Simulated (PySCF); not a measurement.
All values below come from B3LYP-D3(BJ)/def2-TZVP // BP86-D3(BJ)/def2-SVP in PySCF. Gas-phase values, no solvent. B3LYP has the VWN-RPA correlation part, as in Gaussian. 

Reference species: [Mo(CO)5(NH3)] (neutral, multiplicity 1).

* **HOMO–LUMO gap**: 3.87 eV
* **LUMO**: -2.37 eV

Changed species: [Mo(CO)6] (L = CO; the reference has L = NH3).

Question: What does the change do to the HOMO–LUMO gap and LUMO?

Answer: the HOMO–LUMO gap increases by 1.04 eV, to 4.91 eV; the LUMO rises by 0.08 eV, to -2.29 eV.
